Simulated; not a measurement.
Values are calculated unless marked as measured or tabulated.
All-electron atom: the strontium ion Sr2+ in [Ar] 3d10 4s1.5 4p6 4f0.5 (fractional occupations, a model configuration). Code: a radial shooting solver on a logarithmic mesh with Libxc functionals. Model: Dirac Kohn-Sham, PBEsol, spin-unpolarised, spherical densities, finite nucleus; open shells fill j = l - 1/2 first; Fermi nuclear charge, rms radius 4.224 fm.

Spin-orbit splittings of the eigenvalues, e(l+1/2) - e(l-1/2), with zeta = 2 splitting/(2l+1) and mean radii in bohr:

shell	occ.	splitting (eV)	zeta (eV)	<r> j=l-1/2	<r> j=l+1/2
2p	6	68.34	45.56	0.1475	0.1517
3p	6	10.49	6.995	0.4914	0.5019
3d	10	1.833	0.7334	0.4957	0.4993
4p	6	1.250	0.8336	1.495	1.525
4d	0	0.1054	0.04217	2.230	2.243
4f	0.5	0.0001458	0.00004166	6.261	6.261

Cost: the calculation behind this took 0.09 s of wall time on one thread (processor not recorded).
